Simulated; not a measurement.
Neutral promethium, 61 electrons, occupied as [Kr] 4d10 4f5 5s2 5p5.75 6s2 6p0.25 (fractional occupations, a model configuration).

Calculated with a radial shooting solver on a logarithmic mesh with Libxc functionals: scalar-relativistic Kohn-Sham, SOGGA, spin-unpolarised, spherical densities, point nucleus.

Energy parts (eV):
total: -272557.61
kinetic: 290716.97
electron-nucleus: -662792.28
Hartree: 105626.24
exchange-correlation: -6108.54

Orbitals (lengths in bohr, moments of r in powers of bohr; <r^-3> diverges for s and p1/2; r(90%) holds 90 % of the orbital's charge):
| orbital | occ. | eigenvalue (eV) | <r^2> | r(90%) | <r^-3> | <1/r> |
|---|---|---|---|---|---|---|
| 1s | 2 | -45006.07 | 0.0007320 | 0.0419 | - | 67.41 |
| 2s | 2 | -7318.711 | 0.01156 | 0.153 | - | 15.59 |
| 2p | 6 | -6536.667 | 0.009264 | 0.142 | 9573 | 14.66 |
| 3s | 2 | -1596.689 | 0.07760 | 0.382 | - | 5.693 |
| 3p | 6 | -1351.155 | 0.07766 | 0.387 | 1964 | 5.373 |
| 3d | 10 | -1014.489 | 0.06569 | 0.369 | 267.5 | 5.100 |
| 4s | 2 | -318.2975 | 0.3969 | 0.852 | - | 2.387 |
| 4p | 6 | -237.7284 | 0.4486 | 0.914 | 430.4 | 2.198 |
| 4d | 10 | -123.9553 | 0.5504 | 1.04 | 48.42 | 1.924 |
| 4f | 5 | -3.4392 | 1.533 | 1.85 | 5.533 | 1.308 |
| 5s | 2 | -43.1647 | 2.322 | 2.07 | - | 0.9208 |
| 5p | 5.75 | -23.8506 | 3.221 | 2.47 | 57.89 | 0.7756 |
| 5d | 0 | -2.4622 | 11.75 | 5.07 | 2.254 | 0.4333 |
| 6s | 2 | -3.9191 | 20.45 | 6.23 | - | 0.2946 |
| 6p | 0.25 | -1.4206 | 38.81 | 8.74 | 3.539 | 0.2141 |

The highest occupied level is 6p at -1.421 eV. The configuration is held as typed, so some empty levels lie below it. Summed over all electrons, <r^2> = 91.78 bohr^2, which gives a Langevin (diamagnetic) susceptibility term of -72.7 x 10^-6 cm^3/mol.

Cost: the calculation behind this took 0.17 s of wall time on one thread (processor not recorded).
